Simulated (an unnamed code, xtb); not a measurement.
Species: C$_{4}$H$_{4}$N, net charge -1, singlet state. It need not be the lowest isomer of its formula. Whether it binds its extra electron was not tested at this geometry. 
Geometry from a B3LYP-D3(BJ)/def2-TZVP (unnamed code) optimisation:
SMILES: C/C=[C-]\C#N
```xyz
9

C     -1.8077    -0.1254     0.0578
C     -0.6433    -1.0947     0.0353
C      0.6697    -0.8191    -0.0093
C      1.1118     0.5081    -0.0416
N      1.6204     1.5647    -0.0723
H     -1.4542     0.9073     0.0324
H     -2.4805    -0.2774    -0.7984
H     -2.4261    -0.2527     0.9581
H     -0.9652    -2.1432     0.0601
```
Charge -1, spin multiplicity 1.

Harmonic wavenumbers from GFN2-xTB (xtb, at its own minimum), cm⁻¹: 134, 137, 245, 422, 515, 575, 791, 871, 990, 1021, 1041, 1344, 1377, 1507, 1516, 1679, 2186, 2823, 2868, 2897, 2996.

### Question
Give the harmonic wavenumbers at B3LYP-D3(BJ)/def2-TZVP (unnamed code, finite differences of forces, unscaled).

### Answer
143, 152, 298, 468, 580, 667, 830, 842, 953, 1042, 1088, 1356, 1374, 1478, 1480, 1616, 2153, 2951, 2975, 2976, 3079 cm⁻¹. Zero-point energy 40.7 kcal/mol.

### Question
From these and the geometry, give the ideal-gas thermochemistry at 298.15 K and 1 atm (rigid rotor, harmonic oscillator).

### Answer
Point group Cs, rotational symmetry number 1. Rotational constants 13.53, 3.435, 2.786 GHz. S(trans) 38.48, S(rot) 25.32, S(vib) 9.11, S(elec, spin only) 0.00, S 72.9 cal/(mol K). H(298) - H(0) 3.96 kcal/mol; G - E(el) 23.0 kcal/mol.
